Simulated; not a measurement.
Correlation energies from several functionals, in hartree. Species: Rg [Rn] 5f14 6d10 7s1; Eu [Xe] 4f7 6s2; Au [Xe] 4f14 5d10 6s1. Method: non-relativistic Kohn-Sham, exchange-only LDA, spin-polarised, spherical densities, point nucleus; computed with a radial shooting solver on a logarithmic mesh with Libxc functionals. Every spin shell is full or empty, so the densities are truly spherical. Functionals are evaluated on that one density, not self-consistently.

| functional | Rg | Eu | Au |
|---|---|---|---|
| PW92 | -12.082 | -6.1702 | -8.2009 |
| VWN5 | -12.129 | -6.1964 | -8.2346 |
| PZ | -12.099 | -6.1635 | -8.2070 |
| Wigner | -6.0189 | -3.2892 | -4.2574 |
| Chachiyo | -11.963 | -6.0868 | -8.1100 |
| PBE | -7.3444 | -3.5186 | -4.8286 |
| PBEsol | -8.1585 | -3.9669 | -5.4058 |
| P86 | -8.2068 | -3.9819 | -5.4250 |
| PW91 | -7.8438 | -3.7918 | -5.1786 |
| AM05 | -11.465 | -5.7765 | -7.7257 |
| TPSS | -7.3376 | -3.5206 | -4.8253 |
| revTPSS | -7.3881 | -3.5596 | -4.8668 |
| r2SCAN | -7.3993 | -3.5841 | -4.8872 |
| B95 | -9.1853 | -4.3403 | -5.9777 |

Cost: 3 timed runs behind this needed 0.37 to 0.52 s of wall time each, on one thread (processor not recorded).
